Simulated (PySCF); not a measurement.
**Levels of Fm(87+) from EOM-EA-GCCSD**

Reference: closed-shell Fm(88+), [Ne] 3s2; one electron is added. Calculated with PySCF 2.14, two-component X2C-1e with screened spin-orbit coupling, an even-tempered Gaussian basis (16 s from 14 bohr⁻², ratio 2.6; 15 p from 18 bohr⁻², ratio 2.6; 6 d from 19 bohr⁻², ratio 2.8; 4 f from 250 bohr⁻², ratio 2.8); frozen 1s2; the 48 highest virtual spinors dropped; of the others 50 kept and the rest restored at second order. No Breit or QED terms. Binding energies in eV.

| level | Koopmans | second order | EOM-CCSD |
| --- | --- | --- | --- |
| 3p1/2 | 14419.3 | 14420.3 | 14419.2 |
| 3p3/2 | 12779.7 | 12782.4 | 12782.7 |
| 3d3/2 | 12447.3 | 12461.3 | 12423.2 |
| 3d5/2 | 12120.6 | 12118.2 | 12120.5 |

In EOM-CCSD the overlap with the one-orbital guess is low for 3d3/2 (weight 0.63). That can mean mixing with two-particle, one-hole states, where second order and EOM-CCSD lose accuracy, or only a rotation among the degenerate components of the shell; the terms of those configurations are not listed.

For comparison, the ionisation energy of Fm(87+) is 14400 ± 250 eV (theoretical estimate listed by NIST; NIST Atomic Spectra Database, ionization energies).

Only part of the computed levels is shown.
